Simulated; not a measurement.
Bh+, 106 electrons, occupied as [Rn] 5f14 6d4 7s2. All-electron calculation, Dirac Kohn-Sham, PBEsol, spin-unpolarised, spherical densities, finite nucleus; open shells are shared between the two j in proportion to 2j + 1; Fermi nuclear charge, rms radius 5.97 fm (estimated from 0.836 A^(1/3) + 0.57 fm). Program: a radial shooting solver on a logarithmic mesh with Libxc functionals.

Radial electron density D(r) = 4 pi r^2 rho(r):

```
   r/bohr * D(r) (the largest magnitude, 216, reaches the edge; | marks zero)
   0.0026 |                                 *
 0.003051 |                                    *
 0.003552 |                                        *
 0.004168 |                                           *
 0.004852 |                                             *
 0.005694 |                                              *
 0.006629 |                                              *
 0.007779 |                                             *
 0.009056 |                                            *
  0.01063 |                                          *
  0.01237 |                                        *
   0.0144 |                                       *
   0.0169 |                                        *
  0.01968 |                                           *
  0.02309 |                                               *
  0.02688 |                                                   *
  0.03155 |                                                     *
  0.03673 |                                                     *
   0.0431 |                                                  *
  0.05017 |                                              *
  0.05888 |                                            *
  0.06854 |                                              *
  0.08044 |                                                   *
  0.09364 |                                                      *
   0.1099 |                                                   *
   0.1279 |                                            *
   0.1501 |                                     *
   0.1748 |                                     *
   0.2051 |                                        *
   0.2388 |                                         *
   0.2802 |                                   *
   0.3262 |                         *
   0.3797 |                  *
   0.4456 |               *
   0.5188 |                *
   0.6088 |               *
   0.7087 |            *
   0.8317 |         *
   0.9682 |      *
    1.136 |    *
    1.323 |   *
    1.552 | *
    1.807 | *
    2.121 |*
    2.469 |*
    2.897 *
    3.373 *
    3.958 *
    4.608 *
    5.407 *
    6.295 *
    7.387 *
      8.6 *
```

D(r) has 5 maxima, at r = 0.00632, 0.0334, 0.0952, 0.228, 0.523 bohr, and minima at 0.0144, 0.0584, 0.165, 0.456 bohr, inside which lie 2.18, 10.63, 30.33, 63.72 electrons.

The run behind this needed 0.28 s of wall time on one thread (processor not recorded).
